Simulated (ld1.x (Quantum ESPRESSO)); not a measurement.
## Building the ultrasoft potential for Sr (Z = 38) (BP86, fully relativistic).

strontium, ultrasoft, made with ld1.x (Quantum ESPRESSO) 7.5 (BP86, fully relativistic). Core [Ar] 3d10, reference 4s2 4p6 4d0 5s2 5p0. Waves: 4s (bound): rcut 2.25, rcutus 2.65 bohr; 5s (bound): rcut 2.25, rcutus 2.65 bohr; 4p (bound): rcut 2.60, rcutus 2.95 bohr; 5p (bound, empty): rcut 2.60, rcutus 2.95 bohr; 4d (bound, empty): rcut 2.60, rcutus 3.50 bohr; 4d channel at 2.5 Ry: rcut 2.60, rcutus 3.50 bohr. Local part: all-electron potential smoothed inside 2.10 bohr (lloc = -1). Core correction: a·sin(br)/r model core inside 2.65 bohr. Augmentation charge: built from norm-conserving waves at rcut, not smoothed further.

Open shells are filled in proportion to 2j + 1 (rel_dist='average').

All-electron outer shells of the reference configuration (BP86, scalar-relativistic, ld1.x):

```
shell  level (eV)  outermost node (bohr)  outermost maximum (bohr)
   3p     -256.27                   0.19                      0.43
   3d     -128.15                      –                      0.38
   4s      -40.98                   0.59                      1.19
   4p      -22.89                   0.61                      1.33
   5s       -3.65                   1.65                      3.67
   4d       -1.39                   0.65                      2.14
   5p       -1.36                   1.96                      4.83
```

**Question.** Does this generation succeed?

**Answer.** No. ld1.x (Quantum ESPRESSO) 7.5 stopped with "chargeps: negative rho": the pseudo-density turned negative during the self-consistent test, most likely because a state had been found with a wrong node count and its wave set to zero before. Before that it printed "Warning: n=1, l=0 expected 0 nodes, found 1".

Cost: the run behind this lasted 0.78 s of wall time on one thread (processor not recorded).
